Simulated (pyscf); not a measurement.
Single points on ωB97X-D3(BJ)/def2-SVP structures (PySCF, gas phase).

For Cl–GeH(Cl)–Cl + GeH₂ [singlet] → Cl–GeH₂–GeH(Cl)–Cl, an insertion (singlet surface; Cl–Ge broken, Cl–Ge, Ge–Ge formed), PBE/def2-TZVP gives ΔE‡ = -32.7 kJ/mol and ΔE = -194.9 kJ/mol (zero: the separated reactants). In which direction and how far do B3LYP-D3(BJ)/def2-TZVP, M06-2X/def2-TZVP, ωB97M-D3(BJ)/def2-TZVP move these?

B3LYP-D3(BJ): ΔE‡ = -16.9 kJ/mol, ΔE = -191.8 kJ/mol; M06-2X: ΔE‡ = -16.3 kJ/mol, ΔE = -188.7 kJ/mol; ωB97M-D3(BJ): ΔE‡ = -5.4 kJ/mol, ΔE = -184.3 kJ/mol. PBE's barrier lies under all of them, by 15.8 to 27.3 kJ/mol. Its reaction energy lies under all of them, by 3.2 to 10.7 kJ/mol. Low barriers are usual for a GGA, but delocalisation error alone doesn't explain the order here: the range-separated hybrid ωB97X-D3(BJ) puts the saddle slightly lower still. On the reactant side the descent ends in a bound adduct, 47.1 kJ/mol under the separated species and 11.8 kJ/mol under the saddle at ωB97X-D3(BJ)/def2-TZVP. At PBE, B3LYP-D3(BJ), M06-2X, ωB97M-D3(BJ) the saddle lies under the separated reactants, which points to a path from their complex (located at ωB97X-D3(BJ) alone). At ωB97X-D3(BJ)/def2-TZVP the barrier from the zero used here is -35.3 kJ/mol. This is the saddle that the search found; another between the same sides may lie lower. Elements up to Kr have no core potential and no relativistic terms here.
